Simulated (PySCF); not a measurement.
An unknown gives this computed stick spectrum. Theory: TDDFT CAM-B3LYP/def2-SVPD, vertical, gas phase, core orbitals frozen in the response in PySCF. Geometries: GFN2-xTB, one conformer each.

```
state  λ (nm)       f
   S1   232.8  0.0032
   S2   204.0  0.0021
   S3   189.8   0.010
   S4   174.3  0.0077
   S5   167.1   0.150
   S6   159.9   0.134
   S7   158.5   0.526
   S8   155.6   0.012
```

Triplets computed (Tamm–Dancoff): 4.85, 4.96, 5.34 eV.

**Question.** Which structure fits?
A. `C[SiH2][C@H](F)C#C[SiH3]`
B. `N#CC[Si@H](F)[SiH2]N`
C. `C[Si@@H]1C=CO[C@@H]1CF`
D. `FC([C@H]1[SiH2]CC1)F`

**Answer.** A. Its S1, at 5.33 eV, is the lowest among the candidates; the nearest of the others has S1 at 5.77 eV. S1 is HOMO→LUMO (84%). Löwdin shares by element: HOMO carbon 70% or more, silicon 8% or more (atoms not listed hold the other 22%); LUMO carbon 52% or more, silicon 12% or more (atoms not listed hold the other 36%). At the same level the other candidates give, for their lowest levels:
- `N#CC[Si@H](F)[SiH2]N`: 215 nm (f 0.008); 194 nm (f 0.012); 182 nm (f 0.024); 173 nm (f 0.010); 170 nm (f 0.020); T1 5.36 eV; HOMO -9.23, LUMO -0.09 eV
- `FC(F)[C@@H]1CC[SiH2]1`: 171 nm (f 0.021); 166 nm (f 0.082); 162 nm (f 0.024); 158 nm (f 0.006); 152 nm (f 0.013); T1 6.52 eV; HOMO -9.70, LUMO 0.80 eV
- `C[Si@@H]1C=CO[C@@H]1CF`: 203 nm (f 0.154); 192 nm (f 0.010); 183 nm (f 0.017); 176 nm (f 0.005); 174 nm (f 0.010); T1 4.12 eV; HOMO -8.12, LUMO 1.02 eV

Conformer computed: `[CH3:1][SiH2:2][C@H:3]([F:4])[C:5]#[C:6][SiH3:7]`: C1–Si2–C3–F4 180°.

Without π bonds the low states are Rydberg-like; a valence basis with one diffuse set may place them up to an eV too high.

Timing: 4 timed runs behind this (TDDFT CAM-B3LYP/def2-SVPD; inputs of 14 to 17 atoms) took 73 to 94 s of wall time each, on one thread of various Arm Neoverse processors. The hosts were shared, so the times are rough.
